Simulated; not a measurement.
Reactions of BH₃O₂Te (`OB(O)[TeH]`).

Program: an electronic-structure code. Geometries: PBE0-D4/def2-TZVP. ΔE: electronic, gas phase. CBS: MP2 limit from def2 TZ/QZ plus the TZ coupled-cluster correction, frozen cores. This one scheme is used for every species, atoms too. Functionals use def2-TZVPP. Open shells (•) are unrestricted, without spin–orbit coupling. Spin–orbit coupling would lower the free atoms: a little for B, Cl, O; strongly for Te. def2 core potentials past Kr. For Te outer-core shells are correlated without core-valence functions, so the limit isn't a true one: a few kJ/mol of doubt a bond, and 10 to 20 or more in all where bonds break to atoms. Each species was taken in one conformer, which may not be the lowest.

```tsv
reaction	PBE0-D4 (kcal/mol)	PBE-D4 (kcal/mol)	HF/CBS(def2) (kcal/mol)
`OB(O)[TeH]` + PH₃ → `P[TeH]` + `OBO`	-0.7	-0.8	-2.0
`OB(O)[TeH]` + `[SiH3][TeH]` → `OB(O)[Te][SiH3]` + H₂Te	-2.2	-2.3	-0.3
`OB(O)[TeH]` + Cl• → `OB(O)[Te]`• + HCl	-34.3	-34.7	-29.4
`OB(O)[TeH]` + `C[SiH2][TeH]` → `C[SiH2][Te]B(O)O` + H₂Te	-1.6	-1.2	-1.3
`OB(O)[TeH]` + `FC1C=N1` → `FC1N=C1[TeH]` + `OBO`	9.2	7.4	9.9
`OB(O)[TeH]` + CH₃OH → `COB(O)O` + H₂Te	-21.5	-19.9	-28.5
`OB(O)[TeH]` → B• + 3 H• + 2 O• + Te•	621.0	639.6	434.0
```

Task: Give the CCSD(T)/CBS values in the same order. (An estimate is asked.)

Result: the program gave: -0.5, -1.9, -32.9, -1.9, 9.3, -22.0, 626.4 kcal/mol.

Largest T1 diagnostic: 0.014, for B•.

Wall-clock times of runs on species here (2 to 13 atoms): PBE-D4/def2-TZVPP single point (15 runs), 0.25 to 4.2 s each on 2 to 4 threads, plus one NVIDIA H100 GPU for one of the runs; PBE0-D4/def2-TZVP vibrational analysis (13 runs), 1.5 s to 2.5 min each on 2 to 4 threads. They ran on various AMD EPYC and Arm Neoverse processors (where recorded). Some hosts and some GPUs were shared with other jobs. The program was a development build.
